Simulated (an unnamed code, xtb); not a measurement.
## Relative energy of two isomers of C3H11NO2Si

Structure X: `CC(C)[Si](N)(O)O`, a singlet. Structure Y: `CC[Si](O)(O)NC`, a singlet. Both are isolated molecules in the gas phase, relaxed with PBE-D3(BJ)/def2-SVP; the shapes shown needn't be the lowest conformers.

X (Å):

```xyz
18

C     0.2122    0.8078   -1.9153
C     0.0830   -0.6880   -1.5820
C     1.3091   -1.2185   -0.8216
N    -2.8411   -0.4774   -1.5670
O    -1.5847   -0.2754    0.8875
O    -1.4785   -2.6791   -0.2207
Si   -1.4965   -1.0433   -0.6140
H     1.1246    1.0142   -2.5150
H    -0.6636    1.1873   -2.4794
H     0.2895    1.4113   -0.9854
H    -0.0091   -1.2573   -2.5370
H     2.2456   -1.0499   -1.3951
H     1.2171   -2.3026   -0.6135
H     1.4195   -0.7017    0.1554
H    -3.7932   -0.6694   -1.2422
H    -2.7925   -0.6235   -2.5793
H    -1.9042    0.6410    0.8210
H    -1.8284   -2.8625    0.6685
```

Y (Å):

```xyz
18

C     2.1477    2.3362    0.4807
C     1.1290    1.2494    0.8527
C    -0.8453   -2.2409   -0.7788
N    -0.3669   -1.1179    0.0094
O     2.0289   -0.6913   -1.2866
O     0.1652    1.1026   -1.8160
Si    0.7181    0.1066   -0.5773
H     3.1037    1.8863    0.1419
H     1.7697    2.9595   -0.3544
H     2.3747    3.0072    1.3344
H     1.4933    0.6325    1.7030
H     0.1785    1.7117    1.2021
H     2.3243   -1.4629   -0.7729
H     0.3444    0.7506   -2.7050
H    -0.9960   -0.8505    0.7708
H    -0.9989   -3.1503   -0.1562
H    -0.0822   -2.5005   -1.5417
H    -1.7993   -2.0464   -1.3252
```

Question: Estimate E(Y) − E(X) at the level CCSD(T)/def2-SVP + ΔMP2/def2-TZVPP.

Answer: Calculated at CCSD(T)/def2-SVP + ΔMP2/def2-TZVPP: E(Y) − E(X) = +37.4 kJ/mol, so structure X lies lower.

The same difference at several levels:

```csv
level,geometry,E(Y) − E(X) (kJ/mol),departure from the last row (kJ/mol),"job, with rough time for the two"
GFN2-xTB,GFN2-xTB,+8.7,−28.7,optimisation
HF/STO-3G,GFN2-xTB,+5.2,−32.3,"single point, 0.46 s"
r2SCAN-D4/def2-SVP,GFN2-xTB,+31.3,−6.1,"single point, 4.9 s"
PBE-D3(BJ)/def2-SVP,PBE-D3(BJ)/def2-SVP,+27.1,−10.3,"optimisation, 2 min"
HF/def2-SVP,PBE-D3(BJ)/def2-SVP,+21.2,−16.3,part of the CCSD(T) run
MP2/def2-SVP,PBE-D3(BJ)/def2-SVP,+34.7,−2.8,part of the CCSD(T) run
CCSD(T)/def2-SVP,PBE-D3(BJ)/def2-SVP,+30.9,−6.5,single point
CCSD(T)/def2-SVP + ΔMP2/def2-TZVPP,PBE-D3(BJ)/def2-SVP,+37.4,,"single point, 2.5 min"
```

As drawn, Y has 1 C–N, 1 C–H in place of 1 C–C, 1 N–H.

The levels shown agree on the order. The largest departure from CCSD(T)/def2-SVP + ΔMP2/def2-TZVPP is that of HF/STO-3G, 32.3 kJ/mol. The last row adds to CCSD(T) the change of the MP2 difference between the two basis sets, here +6.5 kJ/mol.

With thermal terms from frequencies at re-optimised GFN2-xTB minima (ideal gas, soft modes damped towards free rotors, one conformer each, 298.15 K, 1 atm): on the last row, ΔE + ΔZPE = +37.2, ΔH = +37.6, ΔG = +34.7 kJ/mol.

The correlated steps freeze 11 core orbitals. Run with the unnamed code, xtb 6.7.1; the last row on 4 threads of Arm Neoverse V1 on a shared host.
